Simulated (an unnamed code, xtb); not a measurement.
One start relaxed at several levels (xtb for GFN2-xTB, else the unnamed code in def2-SVP; the unnamed code runs restricted): Si8, start arrangement: crown.

```xyz
8

Si     0.0296     2.2050    -1.3431
Si    -1.9545     1.2773    -1.1025
Si    -2.2372     0.7810     1.0257
Si    -1.7659    -1.3525     1.3113
Si     0.2964    -1.5140     2.0705
Si     1.6285    -1.9683     0.3751
Si     2.5632    -0.0899    -0.2983
Si     1.4399     0.6614    -2.0387
```
Charge 0, spin multiplicity 1.

The start has about D4d symmetry, which a relaxation tends to keep; saddle points are then followed down their imaginary modes, and whether a run stops on one can hang on numerical noise. Bonds are judged by distance (1.2 times the sum of covalent radii, 1.32 for bridging hydrogen, 1.5 where pieces are held stiffly; atoms across a flat four-ring of two O, N, S or halogen bridges, and doubly bridged s-block atoms, are not joined).

```tsv
level	first stationary point	lowering from it (kcal/mol)	final structure	point group	Si–Si bonds (Å)	lowest mode (cm⁻¹)	rough cost (core-s, shared machine)
GFN2-xTB	first-order saddle, 71i cm⁻¹ (smaller imaginary values count as noise)	14.5	network as at the start; planar, 8 bonds (8 Si with 2 neighbours)	C2v	2.195 to 2.251	16	-
PBE	minimum	0.0	network as at the start; three-dimensional, 8 bonds (8 Si with 2 neighbours)	D4d	2.269	71	100
B3LYP (VWN5)	minimum	0.0	network as at the start; three-dimensional, 8 bonds (8 Si with 2 neighbours)	D4d	2.273	80	100
```

The multiplicity was held at 1; other spin states were not compared, and one may lie lower.
GFN2-xTB: Another start of this set ends 3.76 kcal/mol lower at this level (planar, 8 bonds (8 Si with 2 neighbours); that end against this one: sorted bond angles differing by up to 25°; C2h).
PBE: Another start of this set ends 87.8 kcal/mol lower at this level (three-dimensional, 16 bonds (2 Si with 3 neighbours, 4 Si with 4 neighbours, 2 Si with 5 neighbours); C2).
B3LYP (VWN5): Another start of this set ends 65.4 kcal/mol lower at this level (three-dimensional, 16 bonds (2 Si with 3 neighbours, 4 Si with 4 neighbours, 2 Si with 5 neighbours); C2).
B3LYP (VWN5): Another run has a much lower point of the same bonds, symmetry and general shape, so this may be another electronic state.
